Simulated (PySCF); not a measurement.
Deuteron quadrupole couplings in Zr(C5H4Me)I3

Compound: Zr(C5H4Me)I3, C6H7I3Zr (singlet state).
Geometry (PBE0-D3(BJ)/def2-SVP, Å), atoms numbered from 1 in this order:
```xyz
17
C6H7I3Zr angstrom
Zr    -0.2899   -0.4570   -1.4880
C      0.3460    0.5170    0.7178
C      1.2004    1.7394    0.7965
C     -1.0747    0.4802    0.6733
C     -1.4909   -0.8725    0.6306
C     -0.3306   -1.6863    0.6555
C      0.7970   -0.8319    0.7113
H      2.2068    1.5474    0.3996
H      1.3036    2.0611    1.8456
H      0.7602    2.5735    0.2317
H     -1.7311    1.3490    0.6705
H     -2.5195   -1.2263    0.5682
H     -0.3133   -2.7748    0.6190
H      1.8386   -1.1479    0.7379
I      2.2476   -0.5251   -2.4955
I     -1.3804    1.8004   -2.5644
I     -1.5984   -2.5469   -2.6495
```

Level: PBE0/pcSseg-1 (def2-TZVP on I, def2-TZVP on Zr) (PySCF, non-relativistic but for the core potentials past Kr); Q(2H) = 0.00286 b; rigid geometry, the same for H and D, with no vibrational averaging.

Question: What are Vzz, η and χzz (234.96 MHz × Q × Vzz) at all hydrogens?

Answer: 
| atom | bonded to | bond length (Å) | Vzz (au) | η | χzz (kHz) |
| --- | --- | --- | --- | --- | --- |
| H8 | C3 | 1.099 | 0.2899 | 0.04 | 195 |
| H9 | C3 | 1.102 | 0.2890 | 0.02 | 194 |
| H10 | C3 | 1.099 | 0.2886 | 0.03 | 194 |
| H11 | C4 | 1.089 | 0.3093 | 0.06 | 208 |
| H12 | C5 | 1.090 | 0.3091 | 0.05 | 208 |
| H13 | C6 | 1.089 | 0.3095 | 0.06 | 208 |
| H14 | C7 | 1.089 | 0.3094 | 0.06 | 208 |

Question: A static deuteron (I = 1) shows a doublet split by (3/2)χ, (3/4)χ(1 + η) and (3/4)χ(1 − η) with the field along z, y and x of the gradient. What are these for H8?

Answer: With |χ| = 194.8 kHz and η = 0.036: 292, 151 and 141 kHz, to first order and without motion.

Isolated species at its PBE0-D3(BJ)/def2-SVP geometry, gas phase. Atoms past krypton carry effective core potentials; spin–orbit coupling is left out. With so small a basis the couplings can be 20 % off.

Time and hardware: the PySCF run behind this (17 atoms in its input) took 8.6 min of wall time on one thread of Intel Xeon at 2.5 GHz, with a peak memory of 1.8 GiB. The host was shared with other jobs.
